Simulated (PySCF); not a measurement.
Compound: metadifluorobenzene, C6H4F2.
Structure used (PBE0-D3(BJ)/def2-TZVP), in Å, numbered top down from 1:
```xyz
12
C6H4F2 angstrom
F     -1.520   -1.529    1.599
C     -0.753   -0.776    0.806
C      0.603   -1.033    0.745
C      1.385   -0.242   -0.083
C      0.826    0.782   -0.832
C     -0.536    0.997   -0.733
F     -1.091    1.980   -1.447
C     -1.353    0.233    0.078
H      1.025   -1.836    1.335
H      2.451   -0.427   -0.146
H      1.423    1.408   -1.482
H     -2.416    0.418    0.141
```

Method used: PySCF, TDDFT CAM-B3LYP/aug-cc-pVTZ, vertical, gas phase, core orbitals frozen in the response. Isolated species at its PBE0-D3(BJ)/def2-TZVP geometry, gas phase.

Orbital energies (eV): HOMO-3 -12.05, HOMO-2 -11.97, HOMO-1 -9.02, HOMO -8.64, LUMO 0.24, LUMO+1 0.31, LUMO+2 0.55.

Computed singlets:

```
state  E (eV)       f
   S1    5.45   0.014
   S2    6.20  0.0000
   S3    6.55  0.0000
   S4    6.93  0.0035
   S5    6.98  0.0000
   S6    7.01   0.544
   S7    7.15   0.566
   S8    7.17   0.028
   S9    7.33  0.0072
  S10    7.63  0.0000
```

**Question.** Assign a leading configuration to S1, S3, S4, S5 and S9 and set E beside the orbital difference Δε.

**Answer.** 

```csv
state,leading configuration,weight,Δε (eV),E (eV),E − Δε (eV),f,other configurations
S1,HOMO→LUMO+1,0.68,8.95,5.45,-3.50,0.014,H-1→L+4 (30%)
S3,HOMO→LUMO,0.88,8.87,6.55,-2.33,0.0000,–
S4,HOMO-1→LUMO,0.85,9.26,6.93,-2.33,0.0035,–
S5,HOMO→LUMO+2,0.67,9.19,6.98,-2.20,0.0000,H→L+8 (17%)
S9,HOMO-1→LUMO+2,0.63,9.57,7.33,-2.24,0.0072,"H→L+3 (13%), H-1→L+8 (8%)"
```

E − Δε runs from -3.50 to -2.20 eV. By orbital difference alone the order would be S3, S1, S5, S4, S9.

H and L stand for HOMO and LUMO. The other states: S2 6.20 eV, f 0.0000, H→L+4 (50%), H-1→L+1 (49%); S6 7.01 eV, f 0.544, H-1→L+1 (48%), H→L+4 (46%); S7 7.15 eV, f 0.566, H-1→L+4 (66%), H→L+1 (27%); S8 7.17 eV, f 0.028, H→L+3 (76%), H-1→L+2 (11%); S10 7.63 eV, f 0.0000, H→L+5 (42%), H→L+8 (28%), H→L+2 (19%).

Triplets (Tamm–Dancoff): T1 4.19 eV, H-1→L+1 (47%), H→L+4 (46%); T2 4.63 eV, H→L+1 (93%); T3 4.88 eV, H→L+4 (48%), H-1→L+1 (48%); T4 5.43 eV, H-1→L+4 (92%).

Summed over the main configurations (up to three a state, each over 8%) of all 10 singlets, the electron leaves HOMO with weight 5.42 and HOMO-1 with weight 3.59.

Run time: a run of the TDDFT CAM-B3LYP/aug-cc-pVTZ calculation behind this (12 atoms in its input) needed 2.2 min of wall time on 2 threads of Intel Xeon Platinum 8259CL, with a peak memory of 2.5 GiB. The host was shared, so the time is rough.
